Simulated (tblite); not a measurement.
C₂H₇N₂, charge -1, singlet, at a GFN2-xTB geometry (a state made from the parent by changing its charge); IPEA1-xTB in tblite 0.6.0.

The tblite input:
```
$ tblite run mol.xyz --method ipea1 --charge -1 --spin 0 --json tblite.json --no-restart

# file mol.xyz
11

N      1.87706998    -0.29781670    -0.49973457
C      0.76430072    -0.21739280     0.29107002
C     -0.62677015     0.08824068    -0.41634135
N     -1.73482218     0.15988190     0.54308119
H      1.99330244     0.60852455    -0.99256899
H      0.75706169     0.61078428     1.16190834
H      0.63207592    -1.17262956     0.83095064
H     -0.84864804    -0.70791377    -1.13450634
H     -0.50843994     1.02901081    -0.98222097
H     -1.36936062     0.61281646     1.38175520
H     -2.47690952     0.75986370     0.18288362
```

Task: Write the output that tblite gives for this input, abridged.

Result: 
```
xTB calculator
 | screened Coulomb repulsion
 | Coulomb electrostatics
 |  * isotropic Klopman-Ohno-Mataga-Nishimoto electrostatics
 |  * onsite third-order electrostatics
 | DFT-D3(BJ) dispersion correction

halogen bonding energy    0.0000000000000E+00 Eh
repulsion energy          2.0362390174389E-01 Eh
dispersion energy        -2.8841909055936E-03 Eh
number of electrons       2.6000000000000E+01 e
integral cutoff           4.0000000000000E+01 bohr

------------------------------------------------------------
  cycle        total energy    energy error   density error
------------------------------------------------------------
      1     -16.02166688143  -1.6222407E+01   5.8512000E-01
      2     -16.43299336347  -4.1132648E-01   2.9673281E-01
      3     -16.43770382414  -4.7104607E-03   1.8345265E-01
      4     -16.33417622198   1.0352760E-01   1.5011587E-01
      5     -16.50962875899  -1.7545254E-01   3.3384220E-02
      6     -16.51057760715  -9.4884816E-04   1.8737233E-02
      7     -16.51142926100  -8.5165385E-04   1.4113569E-02
      8     -16.51178752960  -3.5826860E-04   1.2076554E-02
      9     -16.51230283576  -5.1530616E-04   7.7989812E-03
     10     -16.51262865345  -3.2581770E-04   3.0261364E-03
     11     -16.51268399397  -5.5340522E-05   3.9566654E-04
     12     -16.51268503023  -1.0362606E-06   5.3203483E-05
     13     -16.51268498203   4.8201333E-08   1.0052878E-04
     14     -16.51268504687  -6.4835891E-08   1.4829487E-05
------------------------------------------------------------

electronic energy        -1.6713424757707E+01 Eh
total energy             -1.6512685046869E+01 Eh

Post processing:
 | Mayer-Wiberg bond orders

[Info] JSON dump of results written to 'tblite.json'
```
